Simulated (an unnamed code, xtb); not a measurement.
# Ranking isomers of C5H6ClF3

9 gas-phase structures of C5H6ClF3, from a drawn sample of its isomers (lower ones may exist). Each was relaxed with GFN2-xTB; where two conformers were screened, the lower at r2SCAN-D4/def2-SVP is listed:

A. `C[C@H](/C(F)=C/Cl)C(F)F`, a singlet
B. `FC(F)(F)CC1(Cl)CC1`, a singlet
C. `C=C(Cl)CCC(F)(F)F`, a singlet
D. `C/C(Cl)=C(/F)CC(F)F`, a singlet
E. `F[C@@H]1C[C@H](Cl)CC1(F)F`, a singlet
F. `C/C(=C\F)CC(F)(F)Cl`, a singlet
G. `C/C=C(/CCl)C(F)(F)F`, a singlet
H. `FC(F)(F)C/C=C/CCl`, a singlet
I. `FC(F)(F)[C@@H]1CC[C@H]1Cl`, a singlet

Problem. Estimate their order in r2SCAN-D4/def2-SVP energy at these geometries, lowest first.

Solution. Calculated order at r2SCAN-D4/def2-SVP: E (0.0), C (1.5), I (4.0), H (5.1), G (6.2), B (7.7), F (13.7), D (15.8), A (18.1) kcal/mol.

Energies above the lowest of each column, in kcal/mol; the last columns are at B3LYP-D3(BJ)/def2-SVP geometries and were run for some of them only (a dash: not run or not comparable):

| structure | GFN2-xTB | HF/STO-3G | r2SCAN-D4/def2-SVP | B3LYP-D3(BJ)/def2-SVP | CCSD(T)/def2-SVP + ΔMP2/def2-TZVPP |
| --- | --- | --- | --- | --- | --- |
| E | 0.0 | 0.0 | 0.0 | 0.0 | 0.0 |
| C | 14.9 | 32.4 | 1.5 | 0.7 | 2.8 |
| I | 7.8 | 11.1 | 4.0 | 4.4 | 6.4 |
| H | 19.2 | 32.3 | 5.1 | 3.7 | 5.0 |
| G | 19.7 | 33.2 | 6.2 | 5.4 | 8.4 |
| B | 15.3 | 30.6 | 7.7 | 10.2 | – |
| F | 21.8 | 36.6 | 13.7 | – | – |
| D | 19.1 | 40.7 | 15.8 | – | – |
| A | 23.3 | 43.0 | 18.1 | – | – |

Every level run on E puts it lowest or level with the lowest. CCSD(T)/def2-SVP + ΔMP2/def2-TZVPP orders those it was run on as E (0.0), C (2.8), H (5.0), I (6.4), G (8.4) kcal/mol. Flexible structures stand in one conformer each, not always the lowest. Frequencies (GFN2-xTB) were run for C, E, G, H, I alone. The ΔMP2 step shifts differences by up to 3.4 kcal/mol, which makes them less sure. ΔMP2 is the change of the MP2 energy from the smaller to the larger basis.

Over these structures GFN2-xTB departs from r2SCAN-D4/def2-SVP by 4.1 kcal/mol on average once a common shift is removed. The r2SCAN-D4/def2-SVP energy: about 2.9 s on a shared host (unnamed code).

Hardware used for the timed runs behind this: 4 threads of Arm Neoverse V1. The machines were shared with other jobs. The unnamed code was a development build.
